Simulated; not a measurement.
Results of a calculation; reference values are marked as such.
Species: Np+. Configuration: [Rn] 5f5 7f1 (not the ground configuration). Code: a radial shooting solver on a logarithmic mesh with Libxc functionals. Model: scalar-relativistic Kohn-Sham, LDA (Slater exchange, Perdew-Wang correlation), spin-unpolarised, spherical densities, point nucleus.

Radial electron density D(r) = 4 pi r^2 rho(r):

```
   r/bohr * D(r) (the largest magnitude, 183, reaches the edge; | marks zero)
 0.002728 |                     *
 0.003279 |                         *
  0.00391 |                             *
   0.0047 |                                 *
 0.005604 |                                    *
 0.006736 |                                      *
 0.008097 |                                       *
 0.009655 |                                       *
  0.01161 |                                     *
  0.01384 |                                    *
  0.01663 |                                  *
  0.01984 |                                   *
  0.02384 |                                       *
  0.02866 |                                             *
  0.03417 |                                                   *
  0.04108 |                                                      *
  0.04898 |                                                    *
  0.05888 |                                               *
  0.07021 |                                           *
  0.08439 |                                            *
   0.1014 |                                                  *
    0.121 |                                                    *
   0.1454 |                                             *
   0.1734 |                                    *
   0.2084 |                                *
   0.2485 |                                   *
   0.2987 |                                     *
   0.3591 |                              *
   0.4282 |                    *
   0.5146 |             *
   0.6137 |           *
   0.7377 |          *
   0.8796 |        *
    1.057 |     *
    1.271 |   *
    1.515 |  *
    1.822 | *
    2.172 |*
    2.611 |*
    3.113 *
    3.742 *
    4.498 *
    5.364 *
    6.448 *
    7.689 *
    9.242 *
    11.02 *
    13.25 *
    15.92 *
    18.99 *
    22.82 *
    27.21 *
    32.71 *
```

D(r) has 5 maxima, at r = 0.00836, 0.0417, 0.116, 0.287, 16.1 bohr, and minima at 0.0170, 0.0737, 0.205 bohr, inside which lie 1.84, 10.84, 30.10 electrons.

Cost: the run behind this took 0.28 s of wall time on one thread of Arm Neoverse N1. The host was shared, so the time is rough.
